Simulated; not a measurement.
Question: Valence configurations of Hs II (all share [Rn]). All-electron calculation, scalar-relativistic Kohn-Sham, LDA (Slater exchange, Perdew-Wang correlation), spin-polarised, spherical densities, point nucleus; open shells are filled with parallel spins first (spin-orbit coupling, left out, can overturn this in heavy ions). Program: a radial shooting solver on a logarithmic mesh with Libxc functionals. Order these by energy: 5f14 6d5 7p2; 5f13 6d5 7s2 7p1; 5f12 6d5 7s2 7p2; 5f14 6d5 7s1 7p1; 5f14 6d6 7s1; 5f14 6d5 7s1.5 7p0.5; 5f14 6d4 7s2 7p1; 5f14 6d5 7s2; 5f13 6d6 7s2; 5f13 6d6 7s1 7p1.

Answer: From the lowest, in eV above it: 5f14 6d5 7s2 0.000; 5f14 6d6 7s1 2.117; 5f14 6d5 7s1.5 7p0.5 3.435; 5f14 6d5 7s1 7p1 6.641; 5f14 6d4 7s2 7p1 8.296; 5f14 6d5 7p2 16.301; 5f13 6d6 7s2 41.908; 5f13 6d5 7s2 7p1 48.791; 5f13 6d6 7s1 7p1 49.334; 5f12 6d5 7s2 7p2 105.86. NIST lists [Rn] 5f14 6d5 7s2 as the ground configuration; this level of theory agrees among the configurations tried. The energies are those of spherical high-spin densities, not of single terms.

Time and hardware: 10 timed runs behind this took 0.41 to 0.45 s of wall time each (median 0.43 s), on one thread (processor not recorded).
